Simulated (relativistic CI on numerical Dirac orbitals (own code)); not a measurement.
# Electric-dipole transitions in Sg⁶²⁺

Calculated at this level of theory: Dirac-Coulomb-Breit CI, orbitals from a KLI potential per configuration, model QED, unscaled Slater integrals (own radial code, finite nucleus).

Configuration list (outside the closed core [Ar] 3d10): 4s²4p⁶4d⁸, 4s²4p⁶4d⁷4f, 4s²4p⁵4d⁹, 4s²4p⁵4d⁸4f, 4s4p⁶4d⁹, 4s4p⁶4d⁸4f, 4s²4p⁶4d⁷5s, 4s²4p⁶4d⁶4f5s, 4s²4p⁶4d⁷5p, 4s²4p⁵4d⁸5s, 4s²4p⁶4d⁷5f, 4s²4p⁶4d⁶5s5p, 4p⁶4d⁹4f, 4s²4p⁶4d⁷6p, 4s4p⁶4d⁸5p, 4p⁶4d⁹5p, 4p⁶4d¹⁰, 4p⁵4d¹⁰4f, 4p⁶4d⁹5s, 4p⁵4d¹⁰5s, 4p⁵4d⁹4f5s. Double excitations out of closed p, d and f shells are left out; levels of such configurations are missing from the list, as are those of other unlisted configurations, and high levels can miss mixing partners.

| λ vac (nm) | Lower | Upper | A (s⁻¹) | E lower (10³ cm⁻¹) | E upper (10³ cm⁻¹) |
| --- | --- | --- | --- | --- | --- |
| 2.3451 | 4s²4p⁶4d⁸ ³F4 [1] | 4s²4p⁶4d⁷4f ³D°3 [134] | 9.66e+12 | 0.0 | 4264.2 |
| 2.3721 | 4s²4p⁶4d⁸ ¹D2 [2] | 4s²4p⁶4d⁷4f ¹D°2 [135] | 1.08e+13 | 49.7 | 4265.3 |
| 2.3727 | 4s²4p⁶4d⁸ ¹D2 [2] | 4s²4p⁶4d⁷4f ³D°3 [134] | 3.86e+12 | 49.7 | 4264.2 |
| 2.3741 | 4s²4p⁶4d⁸ ³F4 [1] | 4s²4p⁶4d⁷4f ³D°3 [125] | 2.92e+12 | 0.0 | 4212.2 |
| 2.3745 | 4s²4p⁶4d⁸ ³F3 [4] | 4s²4p⁶4d⁷4f ³F°3 [202] | 5.93e+12 | 916.0 | 5127.4 |
| 2.3759 | 4s²4p⁶4d⁸ ¹D2 [2] | 4s²4p⁶4d⁷4f ¹P°1 [132] | 9.80e+12 | 49.7 | 4258.5 |
| 2.3778 | 4s²4p⁶4d⁸ ¹S0 [3] | 4s²4p⁶4d⁷4f ¹P°1 [146] | 8.92e+12 | 171.7 | 4377.3 |
| 2.3867 | 4s²4p⁶4d⁸ ³F4 [1] | 4s²4p⁶4d⁷4f ³F°4 [121] | 1.01e+13 | 0.0 | 4189.9 |
| 2.3969 | 4s²4p⁶4d⁸ ³F4 [1] | 4s²4p⁶4d⁷4f ³G°5 [117] | 9.90e+12 | 0.0 | 4172.1 |
| 2.4024 | 4s²4p⁶4d⁸ ¹D2 [2] | 4s²4p⁶4d⁷4f ³D°3 [125] | 5.63e+12 | 49.7 | 4212.2 |
| 2.4065 | 4s²4p⁶4d⁸ ¹G4 [7] | 4s²4p⁶4d⁷4f ¹H°5 [203] | 9.85e+12 | 994.9 | 5150.3 |
| 2.4185 | 4s²4p⁶4d⁸ ³F3 [4] | 4s²4p⁶4d⁷4f ³G°4 [189] | 7.11e+12 | 916.0 | 5050.9 |
| 2.4185 | 4s²4p⁶4d⁸ ³P2 [5] | 4s²4p⁶4d⁷4f ³D°3 [200] | 6.61e+12 | 969.5 | 5104.2 |
| 2.4204 | 4s²4p⁶4d⁸ ¹G4 [7] | 4s²4p⁶4d⁷4f ¹G°4 [201] | 7.56e+12 | 994.9 | 5126.4 |
| 2.4255 | 4s²4p⁶4d⁸ ³F2 [8] | 4s²4p⁶4d⁷4f ³G°3 [221] | 8.20e+12 | 1873.6 | 5996.5 |
| 2.6797 | 4s²4p⁶4d⁷4f ⁵I°8 [27] | 4s²4p⁵4d⁸4f ⁵H7 [302] | 5.33e+12 | 3100.9 | 6832.6 |
| 2.6798 | 4s²4p⁶4d⁷4f ³I°7 [16] | 4s²4p⁵4d⁸4f ³H6 [269] | 4.50e+12 | 2843.2 | 6574.8 |
| 2.6875 | 4s²4p⁶4d⁷4f ⁵G°5 [11] | 4s²4p⁵4d⁸4f ³G4 [261] | 3.76e+12 | 2810.5 | 6531.4 |
| 2.8371 | 4s²4p⁶4d⁷4f ³I°7 [16] | 4s²4p⁵4d⁸4f ³I7 [246] | 2.60e+12 | 2843.2 | 6367.9 |
| 3.0075 | 4s²4p⁶4d⁸ ³F4 [1] | 4s²4p⁶4d⁷4f ³G°5 [41] | 1.14e+12 | 0.0 | 3325.0 |

Terms are leading LS components. Brackets give the number of a level in order of energy, since labels repeat. The list gives strong lines, with weight on those to low levels, without lines whose two gauges differ by over a factor of 2.5, among the lowest 400 of 2840 levels, so that lines to higher ones, which can be the strongest, are missing. Levels whose partners in the same complex of configurations lie outside the list can be far off, and so can their lines. Rates are taken at the computed energies, electric ones in the length gauge.

At this charge energies of transitions that change n are usually good to better than 1 %, and those within a shell (Δn = 0) to a few per cent.

LS names give the leading component of a level, which can be under half, so a name can repeat, a term be missing and a line seem to break the LS rules.

Run time: the run behind this needed 2 s (wall time) on one thread of Intel Xeon 6975P-C (Granite Rapids). The host was shared with other jobs, which can slow a run.
